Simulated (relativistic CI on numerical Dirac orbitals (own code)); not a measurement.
Radial Dirac CI calculation of Ac XII.

Command:

```sh
python run_levels.py task.json out
```

Input:

```
atom Ac  Z=89  charge=11  electrons=78
nucleus A=227  rms_radius_fm=7.3707
hamiltonian dirac-coulomb  breit=on  qed=off  c_scale=10
orbitals kli  potential=per-configuration
slater_scale 1
correlation none
mixing on
grid step=0.0125 r_max=21.6
scf mixing=0.4 start=green max_iterations=150 tolerance=2e-08 node_fill=0.05
configurations
  [Xe] 4f14 5d10
  [Xe] 4f14 5d9 6s
  [Xe] 4f14 5d9 5f
  [Xe] 4f14 5d8 6s2
  [Xe] 4f14 5d9 6p
end
```

Output:

```
SCF 1: [Xe] 4f14 5d10
 iter      energy (Ha)   residual   last orbital (Ha)
    1    -23558.175989   5.33e+00    -18.07041
    2    -23686.691093   2.20e+00    -12.22135
    3    -23708.305958   2.94e-01     -8.97272
    4    -23708.846065   2.21e-01     -9.10382
    5    -23709.003101   6.75e-03     -8.77546
    6    -23709.004282   3.71e-03     -8.78860
    7    -23709.005116   2.24e-03     -8.78863
    8    -23709.004933   9.81e-05     -8.78593
    9    -23709.004937   7.57e-05     -8.78591
   10    -23709.004945   7.41e-07     -8.78597
   11    -23709.004945   1.79e-07     -8.78597
   12    -23709.004945   7.68e-10     -8.78597
SCF 2: [Xe] 4f14 5d9 6s
 iter      energy (Ha)   residual   last orbital (Ha)
    1    -23559.629766   5.31e+00     -9.91298
    2    -23684.349662   2.20e+00     -7.52623
    3    -23705.538309   2.89e-01     -6.13686
    4    -23706.048857   2.19e-01     -6.12034
    5    -23706.200164   7.26e-03     -5.96467
    6    -23706.201763   3.16e-03     -5.96494
    7    -23706.202462   1.99e-03     -5.96373
    8    -23706.202315   4.66e-05     -5.96263
    9    -23706.202318   4.62e-05     -5.96258
   10    -23706.202323   4.24e-06     -5.96258
   11    -23706.202323   8.85e-09     -5.96258
SCF 3: [Xe] 4f14 5d9 5f
 iter      energy (Ha)   residual   last orbital (Ha)
    1    -23554.206865   5.35e+00    -13.33617
    2    -23683.420315   2.20e+00     -8.07042
    3    -23704.914251   2.98e-01     -5.57085
    4    -23705.459085   2.19e-01     -5.62055
    5    -23705.610305   5.59e-03     -5.37572
      ... 19 steps not shown
SCF 5: [Xe] 4f14 5d9 6p
 iter      energy (Ha)   residual   last orbital (Ha)
    1    -23559.015471   5.31e+00     -9.05765
    2    -23683.765131   2.20e+00     -6.79202
    3    -23704.933770   2.88e-01     -5.51482
    4    -23705.440611   2.17e-01     -5.49327
    5    -23705.588965   7.84e-03     -5.35152
    6    -23705.590595   3.15e-03     -5.35106
    7    -23705.591292   1.95e-03     -5.34985
    8    -23705.591154   5.30e-05     -5.34888
    9    -23705.591156   4.89e-05     -5.34885
   10    -23705.591162   4.00e-06     -5.34885
   11    -23705.591162   1.20e-08     -5.34885
orbital energies (Ha): 4d5/2 -29.4357  4f5/2 -18.1146  4f7/2 -18.1111  5s -13.3660  5p1/2 -11.6977  5p3/2 -11.6863  5d3/2 -8.7883  5d5/2 -8.7860
configuration averages (Ha): Dirac-Coulomb, Breit, QED
  5d10                        -23709.004945    0.292442    0.000000
  5d9 6s                      -23706.202323    0.292449    0.000000
  5d9 5f                      -23705.612232    0.292385    0.000000
  5d8 6s2                     -23703.252618    0.292456    0.000000
  5d9 6p                      -23705.591161    0.292460    0.000000
levels: no., configuration, term, J, E (cm-1), weight
   1 5d10                   1S   0                0.0  1.00
   2 5d9 6s                 3D   3           613040.5  1.00
   3 5d9 6s                 3D   2           613344.9  1.00
   4 5d9 6s                 3D   1           613562.1  1.00
   5 5d9 6s                 1D   2           620909.5  1.00
   6 5d9 5f                 3P*  0           709143.7  0.98
   7 5d9 5f                 3P*  1           709258.5  0.98
   8 5d9 5f                 3P*  2           709489.0  0.98
   9 5d9 5f                 3H*  6           727862.3  1.00
  10 5d9 5f                 3H*  5           728069.1  1.00
  11 5d9 5f                 3H*  4           728250.3  1.00
  12 5d9 6p                 3P*  2           737450.8  0.98
  13 5d9 6p                 3P*  1           737977.6  0.98
  14 5d9 5f                 3F*  4           737999.3  0.68
lowest total energy -23708.712782 Ha
end: converged
```

Against the reference input this run has: speed of light × 10, QED terms off, nuclear radius 7.3707 fm. The reference run ends at -25676.501520 Ha with Breit and QED terms. With a changed speed of light or nuclear radius the levels are not those of the real ion, and the QED model is not rescaled.

Levels that differ in their count of f electrons can be misplaced by tens of thousands of cm⁻¹.

Run time about 0.53 s of CPU on one thread of Neoverse-V1 (shared host).
